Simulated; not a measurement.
`BN[SiH2]C` + `B[CH2][GeH2][Cl]` → `[BH2][GeH2][Cl]` + `BCN[SiH2]C`  (redistribution)

Computed with an electronic-structure code on PBE0-D4/def2-TZVP structures; ΔE is electronic, products minus reactants. CCSD(T)/CBS is the MP2 limit (def2-TZVPP, def2-QZVPP) plus CCSD(T) − MP2 in def2-TZVPP, frozen cores. This one scheme is used for every species. DFT in def2-TZVPP. For Ge outer-core shells are correlated without core-valence functions, which leaves a few kJ/mol of doubt a bond. Scalar relativity is left out up to krypton. One conformer a species, not always the lowest.

| level | ΔE (kJ/mol) |
| --- | --- |
| PBE | 239.4 |
| MP2/def2-TZVPP | 260.5 |

Problem. What does CCSD(T)/CBS give? (Estimate.)

Solution. The calculation gave: +247.8 kJ/mol. The listed levels differ from it by -8.4, 12.7 kJ/mol.

Largest T1 diagnostic among the species: 0.012.

In def2-TZVPP, CCSD(T) changes the Hartree–Fock value by +13.7 kJ/mol (the triples alone add +3.7 kJ/mol) and MP2 changes it by +24.3 kJ/mol.

CCSD(T)/CBS has its own doubt, a few kJ/mol and more with outer-core shells, so smaller differences from it don't rank the levels.

Wall-clock times of runs on species here (7 to 15 atoms): PBE0-D4/def2-TZVPP single point (4 runs), 3.1 to 5 s each; PBE0-D4/def2-TZVP vibrational analysis (3 runs), 81 s to 11 min each. They ran on 2 to 4 threads of Arm Neoverse V1 (where recorded). Some hosts were shared with other jobs. The program was a development build.
